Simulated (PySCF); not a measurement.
Match the calculated data to a structure.

All candidates are C6H7FSi.

* Polarisability: 94.9 au [CAM-B3LYP/def2-SVPD]
* 13C NMR: chemical shifts (computed TMS as zero) by class: 151.5 (1 C), 148.6 (1 C), 113.9 (1 C), 89.0 (1 C), 88.6 (1 C), 49.5 (1 C) ppm [GIAO PBE0/pcSseg-1]
* UV, strongest line: among the 8 lowest singlet transitions: S4 at 6.87 eV (180 nm, f = 0.216) [TDDFT CAM-B3LYP/def2-SVPD]
* 1H NMR: chemical shifts (computed TMS as zero) by class: 6.72 (1 H), 6.48 (1 H), 4.27 (3 H), 3.14 (1 H), 3.02 (1 H) ppm [GIAO PBE0/pcSseg-1]
* Triplet: lowest triplet excitation (Tamm–Dancoff): 4.28 eV [TDA CAM-B3LYP/def2-SVPD]
* Rotational structure: rotational constants A, B, C: 3.966, 0.760, 0.709 GHz [GFN2-xTB]
* NMR, other nuclei: isotropic shieldings of nuclei other than C and H, by class: 340 (1 F), 447 (1 Si) ppm [GIAO PBE0/pcSseg-1]
* Dipole: 2.15 D [CAM-B3LYP/def2-SVPD]
* UV, first state: lowest singlet excitation: 5.63 eV (220 nm, f = 0.004) [TDDFT CAM-B3LYP/def2-SVPD]

The electronic properties come from PySCF, for the isolated species, density fitting. Levels stand in brackets. Isolated species at its GFN2-xTB geometry, gas phase. GFN2-xTB frequencies show an imaginary mode (38i cm⁻¹), so this geometry is no minimum at that level. NMR values are class means; diastereotopic atoms form classes of their own.

Question: Which candidate is it?
A. `F[C@]1(C#C[SiH3])C=CC1`
B. `C#CC1=CC[SiH2][C@@H]1F`
C. `Fc1ccccc1[SiH3]`
D. `FC[SiH2]C#CC1=CC1`
E. `C#C[Si@@H]1[C@@H](F)[C@@H]1C=C`

Answer: A. It is `F[C@]1(C#C[SiH3])C=CC1`. Numbering: `[F:1][C@:2]1([C:3]#[C:4][SiH3:5])[CH:6]=[CH:7][CH2:8]1`. Its formula, C6H7FSi, gives 4 degrees of unsaturation: 1 ring and 3 π bonds in the structure found. 6 carbons fall into 6 classes; from least to most shielded: alkene CH carbon [C7] (151.5 ppm), alkene CH carbon [C6] (148.6 ppm), alkyne carbon [C3] (113.9 ppm), alkyne carbon [C4] (89.0 ppm), sp3 C–F carbon [C2] (88.6 ppm), allylic carbon [C8] (49.5 ppm). Hydrogen classes from least to most shielded: 1 H on an alkene CH carbon, C7 (6.72 ppm), 1 H on an alkene CH carbon, C6 (6.48 ppm), 3 H on an SiH3 silicon, Si5 (4.27 ppm), 1 H on an allylic carbon, C8 (3.14 ppm), 1 H on an allylic carbon, C8 (3.02 ppm). The other shieldings belong to: 340 ppm, alkyl fluorine [F1]; 447 ppm, SiH3 silicon [Si5]. By its constants the optimised geometry is an asymmetric top.

The others, at the same levels:
- `C#C[Si@@H]1[C@@H](F)[C@@H]1C=C` fails: its computed 13C shifts are 143.9 (1 C), 119.1 (1 C), 104.6 (1 C), 87.1 (1 C), 82.7 (1 C), 33.3 (1 C) ppm, 1H shifts are 5.79 (1 H), 5.54 (1 H), 5.38 (1 H), 5.28 (1 H), 3.88 (1 H), 2.30 (1 H), 1.79 (1 H) ppm and lowest singlet excitation is 5.32 eV (233 nm, f = 0.090) (against 5.63 eV).
- `FC[SiH2]C#CC1=CC1` fails: its computed 13C shifts are 126.2 (1 C), 113.2 (1 C), 110.9 (1 C), 105.5 (1 C), 78.5 (1 C), 14.4 (1 C) ppm, 1H shifts are 7.36 (1 H), 5.11 (2 H), 4.77 (2 H), 1.48 (2 H) ppm and lowest singlet excitation is 4.54 eV (273 nm, f = 0.000) (against 5.63 eV).
- `C#CC1=CC[SiH2][C@@H]1F` fails: its computed 13C shifts are 153.9 (1 C), 134.1 (1 C), 95.8 (1 C), 90.5 (1 C), 85.4 (1 C), 16.7 (1 C) ppm, 1H shifts are 6.75 (1 H), 5.67 (1 H), 4.44 (1 H), 4.41 (1 H), 2.82 (1 H), 2.04 (1 H), 1.79 (1 H) ppm and lowest triplet excitation (Tamm–Dancoff) is 3.54 eV (against 4.28 eV).
- `Fc1ccccc1[SiH3]` fails: its computed 13C shifts are 177.4 (1 C), 142.8 (1 C), 138.2 (1 C), 128.8 (1 C), 123.3 (1 C), 120.0 (1 C) ppm, 1H shifts are 7.80 (1 H), 7.71 (1 H), 7.38 (1 H), 7.32 (1 H), 4.57 (3 H) ppm and rotational constant A is 2.906 GHz (against 3.966 GHz).

Each candidate is one conformer, not necessarily the lowest. Dipoles, sizes and rotational constants follow the conformer. The torsions of the flexible species, by atom-mapped SMILES:
- `[CH:1]#[C:2][Si@@H:3]1[C@@H:4]([F:5])[C@@H:6]1[CH:7]=[CH2:8]`: C4–C6–C7–C8 151°
- `[F:1][CH2:2][SiH2:3][C:4]#[C:5][C:6]1=[CH:7][CH2:8]1`: F1–C2–Si3–C4 178°

The conformers of `C#CC1=CC[SiH2][C@@H]1F` aren't listed.

Wall-clock times with 15 atoms in the input: PBE0/pcSseg-1 NMR shielding (5 runs), 23 to 54 s each; TDDFT CAM-B3LYP/def2-SVPD (4 runs), 88 s to 1.8 min each. They ran on one thread of various Arm Neoverse processors. The times give a sense of scale, and aren't a controlled comparison. The hosts were shared, so the times are rough.
